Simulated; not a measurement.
Program: an electronic-structure code. Geometries: PBE0-D4/def2-TZVP. ΔE: electronic, gas phase. CCSD(T)/CBS adds triple-zeta CCSD(T) − MP2 to the extrapolated MP2 energy (def2 sets, frozen cores). Functionals use def2-TZVPP. B3LYP here is the variant with VWN-RPA as its local correlation; programs differ in this. Each species was taken in one conformer, which may not be the lowest.

Reaction (isomerisation): `C[SiH]1N=C1N` → `NC1N=C1[SiH3]`

(1) Is it downhill or uphill in electronic energy at CCSD(T)/CBS, and by how much? (Best estimate.)

(2) What do these levels give: PBE-D4, B3LYP-D4, r2SCAN, HF/def2-TZVPP, MP2/def2-TZVPP, SCS-MP2/def2-TZVPP? (An estimate is asked.)

Largest T1 diagnostic among the species: 0.014.

## Answers

(1) Computed: Uphill: ΔE = +1.58 eV.

(2) The program gave: PBE-D4 1.66, B3LYP-D4 1.63, r2SCAN 1.74, HF/def2-TZVPP 1.50, MP2/def2-TZVPP 1.60, SCS-MP2/def2-TZVPP 1.49 eV.

Wall times of runs on species here (11 atoms): PBE0-D4/def2-TZVPP single point (2 runs), 1.9 to 2.7 s each; CCSD(T)/def2-TZVPP single point (2 runs), 92 s to 2.1 min each. They ran on 4 threads of Arm Neoverse V1 or Arm Neoverse V2. The hosts were shared, and the program was a development build.
